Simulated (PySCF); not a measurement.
Species: 2-ethynyltoluene, C9H8.
SMILES with atom numbers: `[CH:1]#[C:2][c:3]1[cH:4][cH:5][cH:6][cH:7][c:8]1[CH3:9]` (hydrogens: H10 on C1; H11 on C4; H12 on C5; H13 on C6; H14 on C7; H15, H16, H17 on C9)

Method: PBE0-D3(BJ)/def2-SVP geometry optimisation, gas phase (PySCF); density fitting, grid level 2; the optimiser is geomeTRIC in internal coordinates, started from a GFN2-xTB structure.

Step 0: E = -9443.8737 eV
```
atom  x, y, z in Å  |  force x, y, z in eV/Å
C1     -2.0503    2.3713    0.6121   -0.309   0.238   0.084
C2     -1.1500    1.6156    0.3675    0.664  -0.540  -0.178
C3     -0.0836    0.7296    0.0778    0.004   0.107   0.001
C4      1.1934    1.2426   -0.1411    0.121  -0.031  -0.026
C5      2.2448    0.3929   -0.4265    0.053   0.033  -0.009
C6      2.0255   -0.9728   -0.4938    0.017  -0.018  -0.002
C7      0.7569   -1.4847   -0.2760    0.090   0.005  -0.027
C8     -0.3129   -0.6517    0.0102   -0.465  -0.256   0.086
C9     -1.6878   -1.1966    0.2448    0.443   0.113  -0.082
H10    -2.8355    3.0329    0.8269   -0.807   0.679   0.219
H11     1.3476    2.3105   -0.0846    0.053   0.409   0.022
H12     3.2328    0.7947   -0.5967    0.416   0.171  -0.069
H13     2.8435   -1.6418   -0.7164    0.357  -0.294  -0.097
H14     0.5949   -2.5522   -0.3315   -0.086  -0.436  -0.016
H15    -2.3883   -0.7782   -0.4775   -0.313   0.124  -0.212
H16    -1.6968   -2.2803    0.1570   -0.043  -0.385  -0.023
H17    -2.0413   -0.9199    1.2380   -0.196   0.080   0.330
```

**Question.** Estimate the geometry and energy of step 1. (The exact step hangs on the optimiser's Hessian estimate; all steps are aligned on step 0, rigid shifts and turns removed.)

**Answer.** E = -9443.9352 eV, largest force 0.185 eV/Å
```
atom  x, y, z in Å  |  force x, y, z in eV/Å
C1     -2.0707    2.3928    0.6184   -0.138   0.118   0.038
C2     -1.1564    1.6351    0.3699    0.046  -0.038  -0.013
C3     -0.0833    0.7390    0.0775   -0.007  -0.021   0.001
C4      1.2066    1.2459   -0.1438    0.001   0.092   0.006
C5      2.2643    0.3924   -0.4301    0.061   0.015  -0.011
C6      2.0401   -0.9807   -0.4975    0.058  -0.033  -0.016
C7      0.7620   -1.4888   -0.2787   -0.034  -0.088   0.002
C8     -0.3188   -0.6539    0.0110    0.053   0.027  -0.012
C9     -1.6888   -1.2065    0.2444   -0.087  -0.018   0.016
H10    -2.8772    3.0710    0.8385    0.069  -0.064  -0.020
H11     1.3636    2.3258   -0.0870   -0.003  -0.033  -0.002
H12     3.2642    0.7994   -0.6009   -0.027  -0.010   0.005
H13     2.8654   -1.6620   -0.7224   -0.027   0.018   0.008
H14     0.5929   -2.5686   -0.3333    0.006   0.035   0.001
H15    -2.4113   -0.7927   -0.4781    0.018  -0.011   0.019
H16    -1.6989   -2.3020    0.1565    0.004   0.022   0.001
H17    -2.0609   -0.9340    1.2456    0.009  -0.008  -0.026
```

The energy changes by -0.0615 eV. The first-order estimate −F·Δx gives -0.1272 eV and the mean of the old and new forces, exact on a quadratic surface, -0.0623 eV. The step makes an angle of 51° with the force vector and moves no atom by more than 0.058 Å.

The cost below is that of the whole optimisation. The run took 63 s on one thread of an Arm Neoverse V1, on a shared host, and the process peaked at 0.78 GiB of memory.
